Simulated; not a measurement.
All-electron atom: Th XXIII in [Xe] 4f14.

Calculated with a radial shooting solver on a logarithmic mesh with Libxc functionals: non-relativistic Kohn-Sham, PBE, spin-unpolarised, spherical densities, point nucleus; relativity is left out, which matters for an element this heavy.

Energy parts (hartree):
total: -24188.0610
kinetic: 24183.9228
electron-nucleus: -56118.4850
Hartree: 8146.9409
exchange-correlation: -400.4397

Orbitals (lengths in bohr, moments of r in powers of bohr; r(max) is where P^2 peaks):
| orbital | occ. | eigenvalue (hartree) | <r^2> | r(max) |
|---|---|---|---|---|
| 1s | 2 | -3545.150 | 0.0003772 | 0.01116 |
| 2s | 2 | -627.0910 | 0.005802 | 0.06040 |
| 2p | 6 | -606.8443 | 0.004263 | 0.04676 |
| 3s | 2 | -170.1810 | 0.03505 | 0.1634 |
| 3p | 6 | -160.3409 | 0.03201 | 0.1532 |
| 3d | 10 | -141.9924 | 0.02426 | 0.1195 |
| 4s | 2 | -55.41246 | 0.1576 | 0.3569 |
| 4p | 6 | -50.90260 | 0.1583 | 0.3537 |
| 4d | 10 | -42.51767 | 0.1573 | 0.3412 |
| 4f | 14 | -30.94811 | 0.1481 | 0.2904 |
| 5s | 2 | -24.30650 | 0.5968 | 0.7168 |
| 5p | 6 | -22.44901 | 0.6321 | 0.7339 |
| 5d | 0 | -19.12195 | 0.7127 | 0.7705 |
| 6s | 0 | -13.73168 | 1.711 | 1.273 |

The highest occupied level is 5p at -610.87 eV. The density falls to 0.001 e/bohr^3 at r = 1.69 bohr. Virial ratio -V/T = 2.00017. Summed over all electrons, <r^2> = 10.44 bohr^2, which gives a Langevin (diamagnetic) susceptibility term of -8.27 x 10^-6 cm^3/mol. For comparison, the ionisation energy in NIST's Atomic Spectra Database is 650 eV (theoretical). In exact Kohn-Sham theory the highest level is minus the ionisation energy, but local and semilocal functionals leave it too shallow, through self-interaction and a potential that decays too fast; potentials with the right tail come closer.

The run behind this took 0.11 s (wall time) on one thread (processor not recorded).
